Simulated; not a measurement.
Md+, 100 electrons, occupied as [Xe] 4f14 5d10 5f13 6s1 6p6 7s1 7p1 (not the ground configuration).

Method: scalar-relativistic Kohn-Sham, SCAN, spin-polarised, spherical densities, finite nucleus; open shells are filled with parallel spins first (spin-orbit coupling, left out, can overturn this in heavy ions); meta-GGA in the generalised Kohn-Sham scheme; Fermi nuclear charge, rms radius 5.89 fm (estimated from 0.836 A^(1/3) + 0.57 fm); computed with a radial shooting solver on a logarithmic mesh with Libxc functionals.

Energy parts (hartree):
total: -35611.0150
kinetic: 43756.8164
electron-nucleus: -91838.7131
Hartree: 13032.6671
exchange-correlation: -561.7854

Orbitals (lengths in bohr, moments of r in powers of bohr):
1s up: occ. 1; eigenvalue (hartree) -5379.116; <r^2> 0.0001987
1s down: occ. 1; eigenvalue (hartree) -5379.110; <r^2> 0.0001987
2s up: occ. 1; eigenvalue (hartree) -1045.628; <r^2> 0.002928
2s down: occ. 1; eigenvalue (hartree) -1045.624; <r^2> 0.002928
2p up: occ. 3; eigenvalue (hartree) -836.4001; <r^2> 0.002774
2p down: occ. 3; eigenvalue (hartree) -836.3960; <r^2> 0.002774
3s up: occ. 1; eigenvalue (hartree) -272.6070; <r^2> 0.01880
3s down: occ. 1; eigenvalue (hartree) -272.6005; <r^2> 0.01880
3p up: occ. 3; eigenvalue (hartree) -215.5685; <r^2> 0.02104
3p down: occ. 3; eigenvalue (hartree) -215.5610; <r^2> 0.02104
3d up: occ. 5; eigenvalue (hartree) -172.9434; <r^2> 0.01772
3d down: occ. 5; eigenvalue (hartree) -172.9354; <r^2> 0.01772
4s up: occ. 1; eigenvalue (hartree) -73.73436; <r^2> 0.08510
4s down: occ. 1; eigenvalue (hartree) -73.72744; <r^2> 0.08510
4p up: occ. 3; eigenvalue (hartree) -55.13305; <r^2> 0.1021
4p down: occ. 3; eigenvalue (hartree) -55.12655; <r^2> 0.1021
4d up: occ. 5; eigenvalue (hartree) -38.81161; <r^2> 0.1105
4d down: occ. 5; eigenvalue (hartree) -38.80260; <r^2> 0.1105
4f up: occ. 7; eigenvalue (hartree) -22.46127; <r^2> 0.1042
4f down: occ. 7; eigenvalue (hartree) -22.44860; <r^2> 0.1041
5s up: occ. 1; eigenvalue (hartree) -17.40286; <r^2> 0.3466
5s down: occ. 1; eigenvalue (hartree) -17.39016; <r^2> 0.3469
5p up: occ. 3; eigenvalue (hartree) -11.44801; <r^2> 0.4474
5p down: occ. 3; eigenvalue (hartree) -11.43575; <r^2> 0.4482
5d up: occ. 5; eigenvalue (hartree) -5.82578; <r^2> 0.6011
5d down: occ. 5; eigenvalue (hartree) -5.80813; <r^2> 0.6035
6s up: occ. 1; eigenvalue (hartree) -2.78991; <r^2> 1.689
6p up: occ. 3; eigenvalue (hartree) -1.44187; <r^2> 2.719
6p down: occ. 3; eigenvalue (hartree) -1.42625; <r^2> 2.657
5f up: occ. 7; eigenvalue (hartree) -0.73898; <r^2> 1.345
5f down: occ. 6; eigenvalue (hartree) -0.70556; <r^2> 1.337
7s up: occ. 1; eigenvalue (hartree) -0.47960; <r^2> 11.76
7p up: occ. 1; eigenvalue (hartree) -0.26650; <r^2> 20.65

The highest occupied level is 7p up at -7.252 eV. The density falls to 0.001 e/bohr^3 at r = 4.98 bohr. Summed over all electrons, <r^2> = 80.77 bohr^2, which gives a Langevin (diamagnetic) susceptibility term of -64 x 10^-6 cm^3/mol.

Empty levels of this run are not shown, since the potential may be unsettled where no density lies.

The run behind this took 0.61 s on one thread (processor not recorded).
